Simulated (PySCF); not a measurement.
Ligand exchange on a metal centre used in film growth or etching (Mo OH-CH3). Gas-phase values, no solvent. One relaxed conformer stands for each flexible species; it need not be the lowest.

The LUMO from two functionals at the same geometries (BP86-D3(BJ)/def2-SVP), both in PySCF: PBE-D3(BJ)/def2-TZVP and TPSSh-D3(BJ)/def2-TZVP. 

```json
[
 {"species": "0 of 6 OH replaced by CH3 ([Mo(OH)6])", "PBE-D3(BJ)/def2-TZVP (eV)": "-4.23"},
 {"species": "1 of 6 OH replaced by CH3 ([Mo(OH)5(CH3)])", "PBE-D3(BJ)/def2-TZVP (eV)": "-3.72"},
 {"species": "3 of 6 OH replaced by CH3", "PBE-D3(BJ)/def2-TZVP (eV)": "-3.49"},
 {"species": "4 of 6 OH replaced by CH3 ([Mo(OH)2(CH3)4])", "PBE-D3(BJ)/def2-TZVP (eV)": "-3.06"},
 {"species": "5 of 6 OH replaced by CH3", "PBE-D3(BJ)/def2-TZVP (eV)": "-3.03"},
 {"species": "6 of 6 OH replaced by CH3 ([Mo(CH3)6])", "PBE-D3(BJ)/def2-TZVP (eV)": "-3.04"}
]
```

Q: What does TPSSh-D3(BJ)/def2-TZVP give for each?

A: 
- 0 of 6 OH replaced by CH3 ([Mo(OH)6]): -4.01
- 1 of 6 OH replaced by CH3 ([Mo(OH)5(CH3)]): -3.43
- 3 of 6 OH replaced by CH3: -3.09
- 4 of 6 OH replaced by CH3 ([Mo(OH)2(CH3)4]): -2.64
- 5 of 6 OH replaced by CH3: -2.60
- 6 of 6 OH replaced by CH3 ([Mo(CH3)6]): -2.60
Over these rows, drawn at random from the members with no instability flagged (it was tested for open shells, ions and some series alone), PBE minus TPSSh-D3(BJ): mean -0.37 eV, from -0.44 eV to -0.22 eV.
